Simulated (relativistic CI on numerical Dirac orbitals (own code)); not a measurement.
# Electric-dipole lines of Rn XLI

Computed by Dirac-Coulomb-Breit CI, KLI orbitals optimised for each configuration, model QED, unscaled Slater integrals (own radial code, finite nucleus).

CI space (outside the closed core [Ar] 3d10): 4s2 4p6 4d10, 4s2 4p6 4d9 4f, 4s2 4p5 4d10 4f, 4s 4p6 4d10 4f, 4s2 4p6 4d9 5s, 4s2 4p6 4d9 5p, 4s2 4p6 4d9 5d, 4s2 4p5 4d10 5s, 4s2 4p6 4d9 5f, 4s2 4p5 4d10 5p, 4s2 4p6 4d9 5g, 4s2 4p6 4d9 6s, 4s2 4p5 4d10 5d, 4s 4p6 4d10 5s, 4s2 4p6 4d9 6p, 4s2 4p6 4d9 6d, 4s2 4p5 4d10 5f, 4p6 4d10 4f2, 4p6 4d9 4f3, 4p5 4d10 4f3, 4p6 4d9 4f2 5s, 4p6 4d9 4f2 5p, 4p6 4d9 4f2 5d. Double excitations out of closed p, d and f shells are left out; levels of such configurations are missing from the list, as are those of other unlisted configurations, and high levels can miss mixing partners. These lack a partner that the ground configuration has and come out too high: 4s2 4p5 4d10 5s, 4s2 4p6 4d9 5f, 4s2 4p5 4d10 5p, 4s2 4p6 4d9 5g, 4s2 4p6 4d9 6s.

```csv
λ vac (Å),Lower,Upper,A (s⁻¹),E lower (Ry),E upper (Ry)
12.174,4s2 4p6 4d10 1S_0 [1],4s2 4p6 4d9 5f 1P°_1 [90],2.32e+13,0.0000,74.8543
12.589,4s2 4p6 4d10 1S_0 [1],4s2 4p6 4d9 5f 1P°_1 [84],3.12e+13,0.0000,72.3866
14.984,4s2 4p6 4d9 4f 3P°_0 [2],4s2 4p6 4d9 5g 3D_1 [102],1.03e+13,18.3108,79.1276
15.010,4s2 4p6 4d9 4f 3P°_1 [3],4s2 4p6 4d9 5g 3D_2 [103],1.14e+13,18.5799,79.2899
15.049,4s2 4p6 4d9 4f 1D°_2 [15],4s2 4p6 4d9 5g 3G_3 [118],1.20e+13,21.8158,82.3672
15.050,4s2 4p6 4d9 4f 3P°_1 [3],4s2 4p6 4d9 5g 3D_1 [102],1.15e+13,18.5799,79.1276
15.056,4s2 4p6 4d9 4f 3H°_4 [14],4s2 4p6 4d9 5g 3I_5 [115],2.20e+13,21.6453,82.1695
15.074,4s2 4p6 4d9 4f 3D°_2 [5],4s2 4p6 4d9 5g 3F_3 [106],7.80e+12,19.0105,79.4629
15.081,4s2 4p6 4d9 4f 3H°_5 [4],4s2 4p6 4d9 5g 3I_6 [105],2.19e+13,18.9652,79.3900
15.105,4s2 4p6 4d9 4f 3F°_3 [6],4s2 4p6 4d9 5g 3G_4 [108],1.40e+13,19.2780,79.6069
15.111,4s2 4p6 4d9 4f 3G°_4 [7],4s2 4p6 4d9 5g 3H_5 [109],1.76e+13,19.3445,79.6478
15.117,4s2 4p6 4d9 4f 3D°_2 [5],4s2 4p6 4d9 5g 3D_2 [103],9.67e+12,19.0105,79.2899
15.134,4s2 4p6 4d9 4f 3G°_3 [17],4s2 4p6 4d9 5g 3H_4 [122],1.31e+13,22.3045,82.5167
15.201,4s2 4p6 4d9 4f 1D°_2 [9],4s2 4p6 4d9 5g 3G_3 [107],1.09e+13,19.6363,79.5848
15.217,4s2 4p6 4d9 4f 3D°_2 [16],4s2 4p6 4d9 5g 3D_3 [114],1.43e+13,22.2760,82.1623
15.226,4s2 4p6 4d9 4f 3H°_6 [8],4s2 4p6 4d9 5g 3I_7 [104],2.25e+13,19.5382,79.3885
15.249,4s2 4p6 4d9 4f 1H°_5 [18],4s2 4p6 4d9 5g 3I_6 [117],2.24e+13,22.5334,82.2917
15.267,4s2 4p6 4d9 4f 3F°_4 [10],4s2 4p6 4d9 5g 3G_5 [110],1.86e+13,19.9983,79.6887
15.277,4s2 4p6 4d9 4f 3F°_3 [19],4s2 4p6 4d9 5g 3G_4 [121],1.45e+13,22.8102,82.4617
15.280,4s2 4p6 4d9 4f 3G°_4 [20],4s2 4p6 4d9 5g 3H_5 [123],2.06e+13,22.8883,82.5269
15.297,4s2 4p6 4d9 4f 3G°_5 [11],4s2 4p6 4d9 5g 3H_6 [111],2.00e+13,20.1627,79.7361
15.306,4s2 4p6 4d9 4f 3D°_3 [12],4s2 4p6 4d9 5g 1G_4 [112],1.68e+13,20.2392,79.7767
15.355,4s2 4p6 4d9 4f 3D°_1 [13],4s2 4p6 4d9 5g 3F_2 [113],1.30e+13,20.6005,79.9473
29.222,4s2 4p6 4d9 4f 1H°_5 [18],4s2 4p5 4d10 4f 3G_4 [41],3.73e+12,22.5334,53.7176
29.257,4s2 4p6 4d9 4f 3H°_4 [14],4s2 4p5 4d10 4f 3G_3 [38],3.85e+12,21.6453,52.7928
35.955,4s2 4p6 4d10 1S_0 [1],4s2 4p6 4d9 4f 1P°_1 [21],8.17e+12,0.0000,25.3444
45.363,4s2 4p6 4d9 4f 3H°_5 [4],4s2 4p5 4d10 4f 3G_4 [24],1.32e+12,18.9652,39.0535
45.426,4s2 4p6 4d9 4f 3H°_6 [8],4s2 4p5 4d10 4f 3G_5 [26],1.28e+12,19.5382,39.5986
45.467,4s2 4p6 4d9 4f 3G°_5 [11],4s2 4p5 4d10 4f 3F_4 [28],9.63e+11,20.1627,40.2053
45.592,4s2 4p6 4d9 4f 3G°_4 [7],4s2 4p5 4d10 4f 3F_3 [25],1.05e+12,19.3445,39.3321
```

Terms are leading LS components. Brackets give the number of a level in order of energy, since labels repeat. The list gives strong lines, with weight on those to low levels, without lines whose two gauges differ by over a factor of 2.5, among the lowest 400 of 2658 levels, so that lines to higher ones, which can be the strongest, are missing. Levels whose partners in the same complex of configurations lie outside the list can be far off, and so can their lines. Rates are taken at the computed energies, electric ones in the length gauge.

At this charge energies of transitions that change n are usually good to better than 1 %, and those within a shell (Δn = 0) to a few per cent.

LS names give the leading component of a level, which can be under half, so a name can repeat, a term be missing and a line seem to break the LS rules.

Timing: the run behind this took 4 s on one thread of Arm Neoverse V1. The host was shared with other jobs, which can slow a run.
